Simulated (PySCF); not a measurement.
One of the candidates below gave these computed data.

All candidates are C2H14SSi4.

| technique | computed result |
| --- | --- |
| Dipole | 1.38 D [PBE0/pcSseg-1] |
| NMR, other nuclei | isotropic shieldings of nuclei other than C and H, by class: 373 (1 Si), 408 (1 Si), 419 (1 Si), 472 (1 Si), 839 (1 S) ppm [GIAO PBE0/pcSseg-1] |
| 13C NMR | chemical shifts (computed TMS as zero) by class: 15.5 (1 C), 8.0 (1 C) ppm [GIAO PBE0/pcSseg-1] |
| Rotational structure | rotational constants A, B, C: 4.789, 0.236, 0.228 GHz [GFN2-xTB] |
| 1H NMR | chemical shifts (computed TMS as zero) by class: 4.70 (2 H), 4.63 (3 H), 3.89 (2 H), 3.37 (3 H), 1.22 (2 H), 0.67 (2 H) ppm [GIAO PBE0/pcSseg-1] |

The electronic properties come from PySCF, for the isolated species, density fitting. Levels stand in brackets. Geometry: GFN2-xTB, one conformer, isolated molecule. Each NMR value is the plain mean over a class of atoms that symmetry, rotation or inversion makes alike.

Task: Which candidate is it?
A. `CCS[SiH2][SiH]([SiH3])[SiH3]`
B. `[SiH3]C[C@H]([SiH3])[SiH2]S[SiH3]`
C. `[SiH3][SiH2]CC[SiH2]S[SiH3]`

Result: C. It is `[SiH3][SiH2]CC[SiH2]S[SiH3]`. Numbering: `[SiH3:1][SiH2:2][CH2:3][CH2:4][SiH2:5][S:6][SiH3:7]`. Its formula, C2H14SSi4, gives 0 degrees of unsaturation, so no ring and no π bond. 2 carbons fall into 2 classes; from least to most shielded: sp3 carbon bound to silicon [C4] (15.5 ppm), sp3 carbon bound to silicon [C3] (8.0 ppm). Hydrogen classes from least to most shielded: 2 H on an SiH2 silicon, Si5 (4.70 ppm), 3 H on an SiH3 silicon, Si7 (4.63 ppm), 2 H on an SiH2 silicon, Si2 (3.89 ppm), 3 H on an SiH3 silicon, Si1 (3.37 ppm), 2 H on an sp3 carbon bound to silicon, C4 (1.22 ppm), 2 H on an sp3 carbon bound to silicon, C3 (0.67 ppm). The other shieldings belong to: 373 ppm, SiH2 silicon [Si5]; 408 ppm, SiH3 silicon [Si7]; 419 ppm, SiH2 silicon [Si2]; 472 ppm, SiH3 silicon [Si1]; 839 ppm, sulfur bonded to 2 Si [S6]. The optimised geometry has point group C1 and is an asymmetric top.

The others, at the same levels:
- `CCS[SiH2][SiH]([SiH3])[SiH3]` fails: its computed 13C shifts are 34.6 (1 C), 19.1 (1 C) ppm, 1H shifts are 4.92 (2 H), 3.62 (6 H), 3.31 (1 H), 2.59 (2 H), 1.35 (3 H) ppm and rotational constant A is 1.370 GHz (against 4.789 GHz).
- `[SiH3]C[C@H]([SiH3])[SiH2]S[SiH3]` fails: its computed 13C shifts are 7.7 (1 C), 4.7 (1 C) ppm, 1H shifts are 5.19 (1 H), 4.61 (3 H), 4.61 (1 H), 4.09 (3 H), 3.94 (3 H), 1.20 (1 H), 0.80 (1 H), 0.62 (1 H) ppm and rotational constant A is 1.395 GHz (against 4.789 GHz).

Each candidate is one conformer, not necessarily the lowest. The conformers computed, where there is a choice (atom-mapped SMILES and torsion angles):
- `[SiH3:1][SiH2:2][CH2:3][CH2:4][SiH2:5][S:6][SiH3:7]`: Si1–Si2–C3–C4 -175°, Si2–C3–C4–Si5 -179°, C3–C4–Si5–S6 -170°, C4–Si5–S6–Si7 178°
- `[CH3:1][CH2:2][S:3][SiH2:4][SiH:5]([SiH3:6])[SiH3:7]`: C1–C2–S3–Si4 72°, C2–S3–Si4–Si5 160°, S3–Si4–Si5–Si6 76°
- `[SiH3:1][CH2:2][C@H:3]([SiH3:4])[SiH2:5][S:6][SiH3:7]`: Si1–C2–C3–Si4 -163°, C2–C3–Si5–S6 -177°, C3–Si5–S6–Si7 179°

Timing: 3 timed runs behind this (PBE0/pcSseg-1 NMR shielding; inputs of 21 atoms) took 56 to 84 s of wall time each, on one thread of Arm Neoverse N1 or Arm Neoverse V2. The hosts were shared with other jobs.
